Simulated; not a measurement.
Values are calculated unless marked as measured or tabulated.
Exchange energies: the exact (Fock) value of the Kohn-Sham orbitals and density-functional approximations, in hartree. Species: Ca2+ [Ar]; Pt10+ [Xe] 4f14. Level of theory: non-relativistic Kohn-Sham, r2SCAN, spin-polarised, spherical densities, point nucleus; meta-GGA in the generalised Kohn-Sham scheme (a radial shooting solver on a logarithmic mesh with Libxc functionals). Every spin shell is full or empty, so the densities are truly spherical. Functionals are evaluated on that one density, not self-consistently.

| functional | Ca2+ | Pt10+ |
|---|---|---|
| exact | -34.9581 | -325.306 |
| LDA | -32.348 | -312.75 |
| PBE | -34.750 | -324.31 |
| PBEsol | -33.788 | -319.48 |
| RPBE | -34.919 | -324.74 |
| PW86 | -35.072 | -324.26 |
| OPTX | -35.002 | -331.50 |
| AM05 | -32.650 | -313.47 |
| G96 | -34.984 | -326.96 |
| revTPSS | -34.751 | -322.48 |
| SCAN | -35.059 | -325.63 |
| r2SCAN | -34.960 | -324.86 |
| Tao-Mo | -34.860 | -322.71 |
| TASK | -33.945 | -319.46 |

Timing: of two timed runs behind this, the shorter took 0.18 s of wall time and the longer 0.32 s, on one thread (processor not recorded).
